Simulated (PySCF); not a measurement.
Isomers of C8H12N2, one GFN2-xTB conformer each. Single-point energies are computed at PBE0/pcSseg-1 (PySCF, gas phase, no added dispersion term), electronic only.

**Question.** Rank them by PBE0/pcSseg-1 energy, lowest first (kcal/mol).
A. `[CH:1]#[C:2][CH2:3][C@@H:4]([C:5]#[N:6])[CH2:7][CH2:8][NH:9][CH3:10]` with C2–C3–C4–C5 175°, C3–C4–C7–C8 172°, C4–C7–C8–N9 -60°, C7–C8–N9–C10 174°
B. `[CH2:1]=[CH:2][CH2:3][n:4]1[n:5][cH:6][cH:7][c:8]1[CH2:9][CH3:10]` with C1–C2–C3–N4 131°, C2–C3–N4–N5 106°, C7–C8–C9–C10 91°
C. `[N:1]#[C:2][CH2:3][CH:4]1[CH2:5][CH2:6][C:7](=[NH:8])[CH2:9][CH2:10]1` with C2–C3–C4–C5 173°, C3–C4–C5–C6 -179°, C4–C5–C6–C7 -56°, C5–C6–C7–N8 -124°, C6–C7–C9–C10 -54°
D. `[CH3:1][c:2]1[cH:3][n:4][n:5]([CH3:6])[c:7]1[CH:8]1[CH2:9][CH2:10]1` with N5–C7–C8–C9 -72°
E. `[CH:1]#[C:2][C@@H:3]([C:4]#[N:5])[C@H:6]([CH3:7])[CH2:8][NH:9][CH3:10]` with C2–C3–C6–C7 -67°, C3–C6–C8–N9 -55°, C6–C8–N9–C10 -80°
F. `[CH2:1]=[CH:2]/[C:3]([CH3:4])=[N:5]\[N:6]=[C:7](/[CH3:8])[CH:9]=[CH2:10]` with C1–C2–C3–C4 1°, C3–N5–N6–C7 102°, N6–C7–C9–C10 176°
G. `[CH3:1][c:2]1[cH:3][n:4]([CH:5]2[CH2:6][CH2:7]2)[n:8][c:9]1[CH3:10]` with C3–N4–C5–C6 -136°
H. `[CH:1]#[C:2][CH2:3][N:4]1[CH2:5][C@H:6]([CH3:7])[C:8]([CH3:9])=[N:10]1` with C2–C3–N4–C5 -68°, C3–N4–C5–C6 -152°, N4–C5–C6–C7 134°, C5–C6–C8–C9 176°, C3–N4–N10–C8 150°
I. `[CH:1]#[C:2][CH2:3][NH:4][N:5]=[C:6]1[CH2:7][CH2:8][CH2:9][CH2:10]1` with C2–C3–N4–N5 -159°, C3–N4–N5–C6 -161°, N5–C6–C7–C8 -175°, C6–C7–C8–C9 -27°, C7–C8–C9–C10 39°, C8–C9–C10–C6 -35°

**Answer.** C (0.0), G (13.6), D (15.2), B (15.7), F (50.3), A (53.7), E (56.5), H (59.7), I (62.6).

As drawn, the lowest has a C≡N group, which the highest lacks; the highest has a C≡C bond and an N–N linkage, which the lowest lacks. Neighbours under 2.5 kcal/mol apart (Cc1cn(C2CC2)nc1C and Cc1cnn(C)c1C1CC1; Cc1cnn(C)c1C1CC1 and C=CCn1nccc1CC) can change places with a better method, another conformer or zero-point energy. GFN2-xTB itself gives, in the same order: 14.1, 0.0, 1.9, 10.1, 47.6, 62.5, 62.9, 42.8, 49.1. GFN2-xTB puts Cc1cn(C2CC2)nc1C lowest instead; measured from each level's own lowest isomer, the values differ by up to 16.9 kcal/mol (C#CCN1C[C@H](C)C(C)=N1: 42.8 against 59.7).

**Question.** Which frontier levels, dipoles and rotational constants go with these structures?

**Answer.** 
```tsv
SMILES	HOMO (eV, PBE0/pcSseg-1)	LUMO (eV)	dipole (D)	A, B, C (MHz)
N#CCC1CCC(=N)CC1	-7.30	-0.11	1.82	3340, 724.2, 634.0
Cc1cn(C2CC2)nc1C	-6.24	0.78	1.74	3005, 869.6, 718.6
Cc1cnn(C)c1C1CC1	-6.43	0.65	2.73	1789, 1404, 835.3
C=CCn1nccc1CC	-6.73	-0.06	2.62	1742, 1186, 804.8
C=C/C(C)=N\N=C(/C)C=C	-6.35	-1.23	1.98	2924, 624.2, 586.0
C#CC[C@@H](C#N)CCNC	-6.73	0.60	4.20	1508, 878.7, 618.0
C#C[C@@H](C#N)[C@H](C)CNC	-6.93	0.43	4.49	1708, 896.5, 802.4
C#CCN1C[C@H](C)C(C)=N1	-5.75	0.47	2.26	2970, 771.8, 653.1
C#CCNN=C1CCCC1	-6.03	0.42	1.87	4692, 522.0, 483.1
```

Time and hardware: 9 timed runs behind this (PBE0/pcSseg-1 NMR shielding; inputs of 22 atoms) needed 31 s to 2.9 min of wall time each (median 51 s), on one thread of various AMD EPYC, Arm Neoverse and Intel Xeon processors (where recorded). Some hosts were shared with other jobs, which can slow a run.
